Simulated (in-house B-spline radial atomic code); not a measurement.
Removal energies of one electron outside the [Ar] 3d10 core along the 29-electron series, with the parts due to correlation (partial-wave tail included) and to Breit and QED terms, both contained in the total; recoil is left out. Computed with an all-electron radial atomic-structure program (B-spline basis): frozen-core Dirac-Hartree-Fock with a screened correlation potential.

| ion | Z | removal energy of 5s1/2 (eV) | correlation part of 5s1/2 (eV) | Breit and QED part of 5s1/2 (eV) | removal energy of 4p3/2 (eV) | correlation part of 4p3/2 (eV) | Breit and QED part of 4p3/2 (eV) |
| --- | --- | --- | --- | --- | --- | --- | --- |
| Rf75+ | 104 | 3956.4 | 1.2376 | -6.675 | 5753.47 | 1.8896 | -7.4102 |
| Db76+ | 105 | ? | ? | ? | ? | ? | ? |
| Sg77+ | 106 | 4181.31 | 1.2606 | -7.2567 | 6052.1 | 1.8984 | -7.9647 |
| Bh78+ | 107 | 4297.02 | 1.2727 | -7.5618 | 6204.48 | 1.9034 | -8.2521 |
| Hs79+ | 108 | ? | ? | ? | ? | ? | ? |
| Mt80+ | 109 | 4535.14 | 1.2971 | -8.198 | 6515.42 | 1.9124 | -8.8486 |

(1) Fill in the row of Db76+.

(2) Fill in the row of Hs79+.

Answers

(1) removal energy of 5s1/2 (eV): 4067.78; correlation part of 5s1/2 (eV): 1.249; Breit and QED part of 5s1/2 (eV): -6.9612; removal energy of 4p3/2 (eV): 5901.77; correlation part of 4p3/2 (eV): 1.894; Breit and QED part of 4p3/2 (eV): -7.684.

(2) removal energy of 5s1/2 (eV): 4414.99; correlation part of 5s1/2 (eV): 1.2849; Breit and QED part of 5s1/2 (eV): -7.8763; removal energy of 4p3/2 (eV): 6358.91; correlation part of 4p3/2 (eV): 1.9079; Breit and QED part of 4p3/2 (eV): -8.5466.

Cost: 6 timed runs behind this took 66 to 84 s of wall time each (median 75 s), on one thread (processor not recorded).
